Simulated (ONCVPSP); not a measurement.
## Pseudopotential generation for silicon (Si): ONCV, PBEsol, scalar-relativistic.

```
Element                 : silicon (Si)
Generator               : ONCVPSP 4.0.1
Type                    : optimised norm-conserving Vanderbilt (ONCV)
Functional              : PBEsol
Relativity              : scalar-relativistic
Frozen core             : [He]
Valence charge          : 12
Reference configuration : 2s2 2p6 3s2 3p1.5 (charge +0.5)
Partial waves           : 2s+3s: rc 0.75 bohr, ncon 5, nbas 8, qcut 21 1/bohr, 2 projectors; 2p+3p: rc 1.10 bohr, ncon 4, nbas 9, qcut 13.7 1/bohr, 2 projectors; d scattering state at 0.32 Ha: rc 1.05 bohr, ncon 5, nbas 8, qcut 10.8 1/bohr, 3 projectors, debl 0.2 Ha
Local potential         : polynomial inside 0.65 bohr (lpopt 5, dvloc0 4 Ha)
Core correction         : Teter function, fcfact 2, rcfact 1.55
```

All-electron outer shells of the reference configuration (PBEsol, scalar-relativistic, ld1.x):

```
shell  level (eV)  outermost node (bohr)  outermost maximum (bohr)
   1s    -1786.82                      –                      0.07
   2s     -143.55                   0.15                      0.45
   2p      -99.86                      –                      0.39
   3s      -14.68                   0.72                      1.77
   3p       -7.65                   0.72                      2.09
```

Q: Estimate the cutoffs (Ha) at which the residual kinetic energy of the hardest occupied pseudo-wave falls to 1 and 0.1 mHa per electron.

A: 138 Ha and 165 Ha.

Q: What does a ghost test show?

A: Ghosts flagged at negative energy: d at -282.7 eV; GHOST(+) flags only above 600 eV. A true bound ghost makes a file unfit for plane-wave use.

Q: Which valence shell sets the plane-wave cutoff?

A: 2s: 138 Ha for 1 mHa per electron, against 109 Ha for 3s.

Q: Tests: 2s2 2p6 3s2 3p2; 2s2 2p6 3s2 3p1; 2s2 2p6 3s2 3p0; 2s2 2p6 3s0 3p4. Which has the largest error in its energy relative to the reference configuration, and how large is it?

A: 2s2 2p6 3s2 3p0, with +1.5 meV (all-electron minus pseudo) on +20.77 eV.

Time and hardware: the ONCVPSP run behind this took 5.7 s (wall time) on one thread (processor not recorded).
